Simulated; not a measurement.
Reactions of C2H9AlSi2 (`C[SiH2][SiH]1[CH2][AlH]1`).

Computed with an electronic-structure code on PBE0-D4/def2-TZVP structures; ΔE is electronic, products minus reactants. CCSD(T)/CBS is the MP2 limit (def2-TZVPP, def2-QZVPP) plus CCSD(T) − MP2 in def2-TZVPP, frozen cores. This one scheme is used for every species, atoms too. Open shells (•) are unrestricted, without spin–orbit coupling. Spin–orbit coupling would lower the free atoms: a little for Al, C, Si. For As outer-core shells are correlated without core-valence functions, so the limit isn't a true one: a few kJ/mol of doubt a bond, and 10 to 20 or more in all where bonds break to atoms. Scalar relativity is left out up to krypton. One conformer a species, not always the lowest.

Question: Order these by ΔE at CCSD(T)/CBS, lowest first. (Best estimate.)
A. `C[SiH2][SiH]1[CH2][AlH]1` + `O[AsH2]` → `C[SiH2][AsH]O` + `[CH2]1[AlH][SiH2]1`
B. `C[SiH2][SiH]1[CH2][AlH]1` + H₂O → `O[SiH]1[CH2][AlH]1` + `C[SiH3]`
C. `C[SiH2][SiH]1[CH2][AlH]1` → Al• + 2 C• + 9 H• + 2 Si•
D. `C[SiH2][SiH]1[CH2][AlH]1` + HCl → `Cl[SiH]1[CH2][AlH]1` + `C[SiH3]`
E. `C[SiH2][SiH]1[CH2][AlH]1` + `CSS` → `C[SiH2]SSC` + `[CH2]1[AlH][SiH2]1`
F. `C[SiH2][SiH]1[CH2][AlH]1` → `C[SiH]1[CH2][AlH]1` + `[SiH2]`
G. `C[SiH2][SiH]1[CH2][AlH]1` + H–F → `F[SiH]1[CH2][AlH]1` + `C[SiH3]`

Answer: G (-110.4 kJ/mol), D (-81.4 kJ/mol), B (-64.8 kJ/mol), E (-52.3 kJ/mol), A (-12.6 kJ/mol), F (+252.1 kJ/mol), C (+4566.0 kJ/mol).

Largest T1 diagnostic: 0.018, for Al•.

Wall-clock times of runs on species here (2 to 13 atoms): CCSD(T)/def2-QZVPP single point (4 runs), 0.75 to 2.1 s each on 2 threads; PBE0-D4/def2-TZVP vibrational analysis (13 runs), 0.8 s to 2.4 min each on 2 to 4 threads, plus one NVIDIA H100 GPU for one of the runs. They ran on various AMD EPYC, Arm Neoverse and Intel Xeon processors (where recorded). Some hosts and some GPUs were shared, so the times are rough. The program was a development build.
